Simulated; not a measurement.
Base molecule (SMILES): [F][Cd][F]. Structures are relaxed separately at B3LYP-D3(BJ)/def2-TZVP. Cores are frozen in the correlated levels unless marked. Open shells are spin-unrestricted. Spin-orbit coupling is left out. The frozen core is the preceding noble-gas configuration, with the filled d and f shells of earlier blocks. Past Kr the def2 sets carry scalar-relativistic core potentials. Basis-set limits of correlation are two-point, X^-3; Hartree-Fock from the larger set. [CCSD(T)-MP2]/basis is that difference in the basis named. Vertical energies are electronic, to the SCF solution reached for that spin. For linear members the cation may be one component of a degenerate state.

Levels, all with the program: PBE/def2-TZVPD, and a column headed coupled cluster (CCSD(T) or an MP2 limit with a CCSD(T) correction), which has limits of its own: vertical ionisation energy to the doublet at RI-MP2/CBS(def2-TZVPPD,def2-QZVPPD)+[CCSD(T)-MP2]/def2-TZVPPD.

```tsv
property of the base	coupled cluster	PBE
vertical ionisation energy to the doublet (eV)	13.45	12.13
```

One change at a time; values at coupled cluster, with the shift from the base at coupled cluster and at PBE:
- every F replaced by Cl, giving [Cl][Cd][Cl]: vertical ionisation energy to the doublet 11.63 eV (-1.82; PBE -1.53).
- every F replaced by Br, giving [Br][Cd][Br]: vertical ionisation energy to the doublet 10.90 eV (-2.55; PBE -2.18).
